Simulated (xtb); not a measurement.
xtb was given this input:
```
$ xtb mol.xyz --gfn 2 --chrg 1 --etemp 1000 --json

# file mol.xyz
22

C      2.93156522    -0.83185398     1.01251503
C      2.26884879    -0.23197949    -0.22489469
C      1.25953278     0.76974812     0.00572995
C      0.10591442     0.97337014    -0.80886193
C     -0.86202049     0.07167935     0.05920992
C     -2.28172790     0.22066413    -0.50761965
C     -3.22209799    -0.67730605     0.28378155
H      2.23150466    -1.48014098     1.53368996
H      3.26479907    -0.05936472     1.70019209
H      3.79191162    -1.42769989     0.72414742
H      1.95620691    -0.99491178    -0.94376323
H      3.04338467     0.36171671    -0.75153622
H      1.35630032     1.36849555     0.90753640
H     -0.28779027     1.98725508    -0.80767628
H      0.16535363     0.56456679    -1.81506205
H     -0.86628763     0.38496040     1.10352167
H     -0.55349450    -0.97140043     0.00011014
H     -2.60603454     1.25815471    -0.42992019
H     -2.28933410    -0.06544629    -1.55940417
H     -3.25016264    -0.39503852     1.33289034
H     -4.22584045    -0.57545062    -0.12235013
H     -2.93060553    -1.72162958     0.20846343
```

Q: What does this run give for the total energy (a free energy at this electronic temperature), HOMO-LUMO gap, partial charges in atom order?

A: 
```
Property                                                                                                                                                                                                                                                                      Result
-----------------------------------------------------------  -----------------------------------------------------------------------------------------------------------------------------------------------------------------------------------------------------------------------
total energy (a free energy at this electronic temperature)                                                                                                                                                                                                            -22.157231 Ha
HOMO-LUMO gap                                                                                                                                                                                                                                                                1.74 eV
partial charges in atom order                                C1 -0.13, C2 -0.06, C3 0.07, C4 -0.06, C5 -0.04, C6 -0.05, C7 -0.12, H8 0.08, H9 0.08, H10 0.09, H11 0.11, H12 0.18, H13 0.12, H14 0.12, H15 0.11, H16 0.08, H17 0.08, H18 0.07, H19 0.07, H20 0.06, H21 0.09, H22 0.06
```
